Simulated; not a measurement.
Reaction (cleavage of the Si–Si bond): `CC[SiH2][SiH2]F` + NH₃ → `N[SiH2]F` + `CC[SiH3]`

Isolated molecules relaxed with PBE0-D4/def2-TZVP; ΔE leaves out vibrations. CCSD(T)/CBS adds triple-zeta CCSD(T) − MP2 to the extrapolated MP2 energy (def2 sets, frozen cores). This one scheme is used for every species. DFT in def2-TZVPP. B3LYP here is the variant with VWN-RPA as its local correlation; programs differ in this. Each species was taken in one conformer, which may not be the lowest.

| level | ΔE (kcal/mol) | difference from CCSD(T)/CBS |
| --- | --- | --- |
| PBE-D4 | -14.7 | 4.4 |
| r2SCAN-D4 | -18.2 | 0.9 |
| PBE0-D4 | -16.2 | 2.9 |
| B3LYP-D4 | -18.7 | 0.4 |
| ωB97M-V | -20.5 | -1.4 |
| B2PLYP | -20.5 | -1.4 |
| r2SCAN | -18.5 | 0.6 |
| PBE0 | -16.9 | 2.2 |
| B3LYP | -19.8 | -0.7 |
| MP2/def2-TZVPP | -21.1 | -2.0 |
| SCS-MP2/def2-TZVPP | -21.5 | -2.4 |
| HF/def2-QZVPP | -23.9 | -4.8 |
| SCS-MP2/def2-QZVPP | -21.4 | -2.3 |
| HF/CBS(def2) | -23.9 | -4.8 |
| MP2/CBS(def2) | -20.9 | -1.8 |
| CCSD/CBS(def2) | -19.7 | -0.6 |
| CCSD(T)/CBS | -19.1 | 0 |

Largest T1 diagnostic among the species: 0.011.

The D4 term adds +1.0 kcal/mol with B3LYP and +0.7 kcal/mol with PBE0; it sums over pairs of atoms, weighted by their polarisabilities, and B3LYP, whose exchange is more repulsive, gets the larger term. In def2-TZVPP, CCSD(T) changes the Hartree–Fock value by +4.3 kcal/mol (the triples alone add +0.6 kcal/mol) and MP2 changes it by +2.5 kcal/mol.

CCSD(T)/CBS has its own doubt, a few kJ/mol and more with outer-core shells, so smaller differences from it don't rank the levels.

Wall times of runs on species here (4 to 14 atoms): PBE0-D4/def2-TZVPP single point (4 runs), 0.46 to 4.4 s each; r2SCAN-D4/def2-TZVPP single point (4 runs), 1.4 to 6.5 s each; PBE0-D4/def2-TZVP relaxation (4 runs), 2.4 to 45 s each; CCSD(T)/def2-TZVPP single point (4 runs), 1.6 s to 15 min each. They ran on 2 to 4 threads of AMD EPYC 7R13 or Arm Neoverse V1 (where recorded). Some hosts were shared, and the program was a development build.
